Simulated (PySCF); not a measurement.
Stepwise substitution at one centre (Sn Cl-OCH3). Gas-phase values, no solvent. One relaxed conformer stands for each flexible species; it need not be the lowest. Strings in code marks are SMILES.

Calculation: PySCF with TPSSh-D3(BJ)/def2-TZVP // PBE0-D3(BJ)/def2-SVP. Delta-SCF ions had no search for a lower state. 

| species | HOMO (eV) | HOMO–LUMO gap (eV) | vertical ionisation energy (Delta-SCF) (eV) |
|---|---|---|---|
| 1 of 4 Cl replaced by OCH3 (`[O](C)[Sn]([Cl])([Cl])[Cl]`) | -7.87 | 4.39 | 10.44 |
| 2 of 4 Cl replaced by OCH3 (`C[O][Sn]([Cl])([Cl])[O]C` (C–O–Sn–Cl torsion 65°, Cl–Sn–O–C torsion -168°)) | -7.62 | [?] | 9.87 |
| 3 of 4 Cl replaced by OCH3 | [?] | 4.85 | 9.50 |
| 4 of 4 Cl replaced by OCH3 (`C[O][Sn]([O]C)([O]C)[O]C`) | -7.09 | 5.01 | [?] |

Some entries are withheld; supply them.


- 2 of 4 Cl replaced by OCH3 (`C[O][Sn]([Cl])([Cl])[O]C` (C–O–Sn–Cl torsion 65°, Cl–Sn–O–C torsion -168°)), HOMO–LUMO gap (eV): 4.61
- 3 of 4 Cl replaced by OCH3, HOMO (eV): -7.39
- 4 of 4 Cl replaced by OCH3 (`C[O][Sn]([O]C)([O]C)[O]C`), vertical ionisation energy (Delta-SCF) (eV): 9.13
